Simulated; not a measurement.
A set of 12 reactions (ligand exchange), with CCSD(T)/CBS values in kJ/mol:

| reaction | ΔE |
| --- | --- |
| `BS[SiH2][SiH2]C` + HBr → `C[SiH2][SiH2]Br` + `BS` | -42.5 |
| `O=CC[SiH](O)Cl` + NH₃ → `N[SiH](O)Cl` + `CC=O` | -62.3 |
| `C=C(F)S[SiH3]` + `[CH3][Al]([OH])[OH]` → `[CH3][Al]([OH])[O][SiH3]` + `C=C(F)S` | -50.9 |
| `BO[SiH2]S` + `[OH][AlH2]` → `[AlH2][O][SiH2]S` + `BO` | -31.4 |
| `[SiH3][SiH2][SiH3]` + `OBO` → `OBO[SiH2][SiH3]` + SiH₄ | -72.5 |
| `N=C[SiH2]O` + `FBS` → `O[SiH2]SBF` + `C=N` | -64.3 |
| `[CH3][GeH2][C](=O)O` + `C=N` → `C=[N][GeH2][CH3]` + `O=CO` | -20.0 |
| `B/C(O)=C(\O)F` + `CSC=N` → `BN=CSC` + `O/C=C(\O)F` | -61.0 |
| `C=[CH][SnH3]` + `CCS` → `CC[S][SnH3]` + `C=C` | -77.0 |
| `N=C[SiH2]O` + `N[SiH](O)F` → `O[SiH2]N[SiH](O)F` + `C=N` | -74.0 |
| `[AlH2][CH]1[SiH2]B1[SiH3]` + `[CH2]1[NH][AlH]1` → `[AlH2][N]1[CH2][AlH]1` + `[SiH3]B1C[SiH2]1` | -14.7 |
| `[BH2][GaH][O]CC` + `C[Si](O)(O)O` → `BO[Si](C)(O)O` + `CC[O][GaH2]` | -141.0 |

Gas-phase electronic energies from the program, PBE0-D4/def2-TZVP geometries. CCSD(T)/CBS is the MP2 limit (def2-TZVPP, def2-QZVPP) plus CCSD(T) − MP2 in def2-TZVPP, frozen cores. This one scheme is used for every species. Double bonds are as drawn, so ΔE can hold a change between cis and trans. Functionals use def2-TZVPP. B3LYP here is the variant with VWN-RPA as its local correlation; programs differ in this. Elements past krypton have def2 core potentials. For Br, Ga, Ge, Sn outer-core shells are correlated without core-valence functions, which leaves a few kJ/mol of doubt a bond. Scalar relativity is left out up to krypton. Each species was taken in one conformer, which may not be the lowest. Close contacts that the SMILES don't draw, and that count in the energies: H···Al 1.99 Å in `[AlH2][CH]1[SiH2]B1[SiH3]`.

Question: Give the mean, mean absolute and largest difference (level minus CCSD(T)/CBS, kJ/mol) for: PBE-D4, PBE0-D4, B3LYP-D4, ωB97X-V, ωB97M-V, r2SCAN, MP2/def2-TZVPP, SCS-MP2/def2-TZVPP, CCSD(T)/def2-TZVPP, HF/def2-QZVPP, MP2/def2-QZVPP, HF/CBS(def2), MP2/CBS(def2), CCSD/CBS(def2). (Estimate.)

Answer: The calculation gave: 
```tsv
level	mean	mean absolute	largest
PBE-D4	6.5	6.6	23.3
PBE0-D4	3.8	4.4	17.5
B3LYP-D4	-2.6	3.3	-11.0
ωB97X-V	0.0	1.7	-4.8
ωB97M-V	-0.5	2.1	-8.2
r2SCAN	1.3	2.8	6.7
MP2/def2-TZVPP	-1.8	3.0	-6.9
SCS-MP2/def2-TZVPP	-3.9	4.9	-11.6
CCSD(T)/def2-TZVPP	-0.2	2.2	7.2
HF/def2-QZVPP	-12.9	13.1	-29.2
MP2/def2-QZVPP	-1.9	2.4	-6.1
HF/CBS(def2)	-13.0	13.2	-29.5
MP2/CBS(def2)	-1.6	2.3	-5.3
CCSD/CBS(def2)	-1.7	2.0	-4.5
```

The largest T1 diagnostic in the set is 0.016, for `O=CO` (customary mark 0.02).

CCSD(T)/CBS is a level of theory with its own doubt, and the functionals carry their triple-zeta basis error, so these figures describe this set and don't rank the functionals.

Wall-clock times of runs on species here (2 to 14 atoms): PBE-D4/def2-TZVPP single point (45 runs), 0.55 to 15 s each on 2 to 4 threads, plus one NVIDIA H100 GPU for 3 of the runs; B97M-V/def2-TZVPP single point (31 runs), 1.2 to 14 s each on 2 to 4 threads; MP2/def2-QZVPP single point (32 runs), 5.5 to 47 s each on 2 to 4 threads, plus one NVIDIA H100 GPU for 3 of the runs; PBE0-D4/def2-TZVP vibrational analysis (31 runs), 3.5 s to 3.9 min each on 2 to 4 threads. They ran on various AMD EPYC, Arm Neoverse and Intel Xeon processors (where recorded). Some hosts and some GPUs were shared with other jobs. The program was a development build.
